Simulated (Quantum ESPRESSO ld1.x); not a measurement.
All-electron atom: Pa2+ in [Rn] 6d1 7s2 (not the ground configuration). Calculated with ld1.x of Quantum ESPRESSO 7.5: Dirac Kohn-Sham, revPBE, spin-unpolarised, spherical densities, point nucleus; open shells are shared between the two j in proportion to 2j + 1.

Normalised radial functions P(r) = r R(r) (large component), r in bohr:

r	6s1/2	6p3/2
0.002625	0.1116	0.0070
0.003585	0.1246	0.0120
0.004898	0.1316	0.0203
0.006692	0.1269	0.0336
0.009142	0.1033	0.0537
0.01249	0.0539	0.0821
0.0172	-0.0254	0.1183
0.0235	-0.1178	0.1526
0.0321	-0.1886	0.1668
0.04386	-0.1800	0.1318
0.05991	-0.0469	0.0245
0.08185	0.1667	-0.1318
0.1118	0.2788	-0.2295
0.1528	0.0937	-0.1270
0.2087	-0.2783	0.1593
0.2851	-0.3491	0.3239
0.3895	0.1250	0.0689
0.5321	0.5615	-0.3831
0.727	0.2300	-0.4161
0.9932	-0.6019	0.1551
1.357	-1.0078	0.7653
1.854	-0.7272	0.8550
2.532	-0.2786	0.5125
3.46	-0.0551	0.1762
4.726	-0.0048	0.0313
6.457	-0.0001	0.0024
8.821	0.0000	0.0001

6s1/2: eigenvalue -67.584 eV, 5 radial nodes at r = 0.0157, 0.0644, 0.166, 0.365, 0.796 bohr, <r> = 1.47 bohr, 90 % of the charge inside 2.08 bohr. 6p3/2: eigenvalue -40.353 eV, 4 radial nodes at r = 0.0631, 0.177, 0.408, 0.928 bohr, <r> = 1.82 bohr, 90 % of the charge inside 2.60 bohr.

Time and hardware: the run behind this took 1 s on one thread (processor not recorded).
